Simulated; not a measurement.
Values are calculated unless marked as measured or tabulated.
The rutherfordium ion Rf+, configuration [Rn] 5f14 6d1 7s2 (the NIST ground configuration).

Code: a radial shooting solver on a logarithmic mesh with Libxc functionals. Model: Dirac Kohn-Sham, PBE, spin-unpolarised, spherical densities, point nucleus; open shells fill j = l - 1/2 first.

Energy parts (Ry):
| part | energy |
|---|---|
| total | -77557.5325 |
| kinetic | 104085.6874 |
| electron-nucleus | -208682.0961 |
| Hartree | 28252.1893 |
| exchange-correlation | -1213.3131 |

Orbitals (lengths in bohr, moments of r in powers of bohr):
| orbital | occ. | eigenvalue (Ry) | <r> |
|---|---|---|---|
| 1s1/2 | 2 | -11597.58 | 0.01119 |
| 2s1/2 | 2 | -2275.659 | 0.04609 |
| 2p1/2 | 2 | -2200.433 | 0.03659 |
| 2p3/2 | 4 | -1670.469 | 0.04864 |
| 3s1/2 | 2 | -596.3104 | 0.1211 |
| 3p1/2 | 2 | -562.5924 | 0.1129 |
| 3p3/2 | 4 | -436.5904 | 0.1344 |
| 3d3/2 | 4 | -386.8385 | 0.1151 |
| 3d5/2 | 6 | -363.5127 | 0.1211 |
| 4s1/2 | 2 | -162.8942 | 0.2607 |
| 4p1/2 | 2 | -147.2699 | 0.2574 |
| 4p3/2 | 4 | -112.4658 | 0.2977 |
| 4d3/2 | 4 | -88.83440 | 0.2904 |
| 4d5/2 | 6 | -82.83369 | 0.3016 |
| 4f5/2 | 6 | -51.70387 | 0.2827 |
| 4f7/2 | 8 | -49.99894 | 0.2880 |
| 5s1/2 | 2 | -39.01442 | 0.5249 |
| 5p1/2 | 2 | -32.45102 | 0.5389 |
| 5p3/2 | 4 | -23.12862 | 0.6224 |
| 5d3/2 | 4 | -13.78419 | 0.6733 |
| 5d5/2 | 6 | -12.42780 | 0.7009 |
| 6s1/2 | 2 | -6.25973 | 1.141 |
| 6p1/2 | 2 | -4.23096 | 1.259 |
| 6p3/2 | 4 | -2.71955 | 1.533 |
| 5f5/2 | 6 | -1.97365 | 0.9284 |
| 5f7/2 | 8 | -1.75445 | 0.9583 |
| 7s1/2 | 2 | -0.91184 | 3.036 |
| 6d3/2 | 1 | -0.72779 | 2.366 |
| 6d5/2 | 0 | -0.64739 | 2.545 |

The highest occupied level is 6d3/2 at -9.902 eV. For comparison, the ionisation energy in NIST's Atomic Spectra Database is 14.35 eV (theoretical). In exact Kohn-Sham theory the highest level is minus the ionisation energy, but local and semilocal functionals leave it too shallow, through self-interaction and a potential that decays too fast; potentials with the right tail come closer. The density falls to 0.001 e/bohr^3 at r = 4.55 bohr.

Beside tabulated values, note that spin-unpolarised runs miss the spin-polarisation part of the exchange energy of open shells.

The run behind this took 0.27 s of wall time on one thread (processor not recorded).
